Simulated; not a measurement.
The numbers below are computed, except where a source is named.
All-electron atom: Fm51+ in [Kr] 4d10 4f3.

Level of theory: non-relativistic Kohn-Sham, TPSS, spin-polarised, spherical densities, point nucleus; open shells are filled with parallel spins first (spin-orbit coupling, left out, can overturn this in heavy ions); meta-GGA in the generalised Kohn-Sham scheme; relativity is left out, which matters for an element this heavy (a radial shooting solver on a logarithmic mesh with Libxc functionals).

Energy parts (eV):
part                       energy
total                  -803575.39
kinetic                 803493.14
electron-nucleus      -1777964.07
Hartree                 181701.71
exchange-correlation    -10806.16

Orbitals (lengths in bohr, moments of r in powers of bohr):
| orbital | occ. | eigenvalue (eV) | <1/r> |
|---|---|---|---|
| 1s down | 1 | -121933.0 | 99.45 |
| 1s up | 1 | -121933.0 | 99.45 |
| 2s up | 1 | -23498.09 | 23.67 |
| 2s down | 1 | -23497.80 | 23.67 |
| 2p up | 3 | -22866.73 | 23.72 |
| 2p down | 3 | -22866.55 | 23.72 |
| 3s up | 1 | -7822.098 | 9.488 |
| 3s down | 1 | -7814.435 | 9.496 |
| 3p up | 3 | -7516.263 | 9.448 |
| 3p down | 3 | -7509.334 | 9.455 |
| 3d up | 5 | -6950.616 | 9.384 |
| 3d down | 5 | -6945.597 | 9.390 |
| 4s up | 1 | -3542.103 | 4.677 |
| 4s down | 1 | -3535.676 | 4.669 |
| 4p up | 3 | -3397.328 | 4.622 |
| 4p down | 3 | -3390.578 | 4.614 |
| 4d up | 5 | -3134.534 | 4.520 |
| 4d down | 5 | -3126.855 | 4.511 |
| 4f up | 3 | -2795.464 | 4.359 |
| 4f down | 0 | -2785.469 | 4.353 |
| 5s up | 0 | -2009.938 | 2.697 |
| 5s down | 0 | -2007.183 | 2.692 |
| 5p up | 0 | -1939.171 | 2.659 |
| 5p down | 0 | -1936.349 | 2.655 |

The highest occupied level is 4f up at -2795.5 eV. The spin density at the nucleus is -7.19 e/bohr^3 (1s 0.02, 2s -2.00, 3s -15.62, 4s 10.41). For comparison, the ionisation energy in NIST's Atomic Spectra Database is 2760 eV (theoretical). In exact Kohn-Sham theory the highest level is minus the ionisation energy, but local and semilocal functionals leave it too shallow, through self-interaction and a potential that decays too fast; potentials with the right tail come closer. Virial ratio -V/T = 2.00010. The electron density at the nucleus is 7.237e+05 e/bohr^3.

Timing: the run behind this needed 0.17 s of wall time on one thread (processor not recorded).
